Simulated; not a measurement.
Reactions of C$_{2}$H$_{9}$BOSi (`CB[SiH2]OC`).

Computed with an electronic-structure code on PBE0-D4/def2-TZVP structures; ΔE is electronic, products minus reactants. CCSD(T)/CBS is the MP2 limit (def2-TZVPP, def2-QZVPP) plus CCSD(T) − MP2 in def2-TZVPP, frozen cores. This one scheme is used for every species, atoms too. For atomizations the MP2-based limit and the directly extrapolated one differ by several kJ/mol either way, and by 10 to 25 for some Ge, Se and Sn compounds, so smaller differences from it don't rank the levels. Functionals use def2-TZVPP. B3LYP here is the variant with VWN-RPA as its local correlation; programs differ in this. Open shells (•) are unrestricted, without spin–orbit coupling. Spin–orbit coupling would lower the free atoms: a little for B, C, O, Si. For Se, Ti outer-core shells are correlated without core-valence functions, so the limit isn't a true one: a few kJ/mol of doubt a bond, and 10 to 20 or more in all where bonds break to atoms. Scalar relativity is left out up to krypton. Each species was taken in one conformer, which may not be the lowest.

| reaction | B3LYP-D4 (eV) | B2PLYP (eV) |
| --- | --- | --- |
| `CB[SiH2]OC` + `C=C[SiH2]S[SiH](F)F` → `CO[SiH2]S[SiH](F)F` + `C=C[SiH2]BC` | -0.04 | -0.06 |
| `CB[SiH2]OC` + `BS[SiH3]` → `BS[SiH2]BC` + `CO[SiH3]` | -0.10 | -0.09 |
| `CB[SiH2]OC` + `[SH][Ti]([Cl])([Cl])[Cl]` → `CB[SiH2]Cl` + `C[O][Ti]([SH])([Cl])[Cl]` | -0.23 | -0.22 |
| `CB[SiH2]OC` + `NCSCF` → `CBSCF` + `CO[SiH2]CN` | -1.60 | -1.64 |
| `CB[SiH2]OC` + `COC` → `CBCOC` + `CO[SiH3]` | -0.33 | -0.37 |
| `CB[SiH2]OC` → B• + 2 C• + 9 H• + O• + Si• | 52.77 | 52.16 |
| `CB[SiH2]OC` + `CC(=N)BO` → `C/N=C(\C)BO` + `CB[SiH2]O` | -0.28 | -0.30 |
| `CB[SiH2]OC` + `C[SeH]` → `CB[Se]C` + `CO[SiH3]` | -1.22 | -1.29 |
| `CB[SiH2]OC` + H₂ → `B[SiH2]OC` + CH₄ | -0.20 | -0.26 |
| `CB[SiH2]OC` + `CC(=O)OC(C)=O` → `CO[SiH2]OC(C)=O` + `CBC(C)=O` | -1.51 | -1.56 |

(1) Give the CCSD(T)/CBS values in the same order. (An estimate is asked.)

Largest T1 diagnostic: 0.026, for `[SH][Ti]([Cl])([Cl])[Cl]`, so its coupled-cluster energy is less sure.

## Answers

(1) The calculation gave: -0.06, -0.10, -0.23, -1.62, -0.33, 52.60, -0.33, -1.29, -0.20, -1.56 eV.

Wall times of runs on species here (2 to 15 atoms): CCSD(T)/def2-QZVPP single point (2 runs), 0.15 to 4.8 s each on 2 threads; B3LYP-D4/def2-TZVPP single point (26 runs), 0.1 to 13 s each on 2 to 4 threads, plus one NVIDIA H100 GPU for 5 of the runs; PBE0-D4/def2-TZVP relaxation (26 runs), 0.15 s to 2 min each on 2 to 4 threads, plus one NVIDIA H100 GPU for 5 of the runs; PBE0-D4/def2-TZVP vibrational analysis (15 runs), 0.15 s to 4 min each on 2 to 4 threads, plus one NVIDIA H100 GPU for one of the runs. They ran on various AMD EPYC, Arm Neoverse and Intel Xeon processors (where recorded). Some hosts and some GPUs were shared, and the program was a development build.
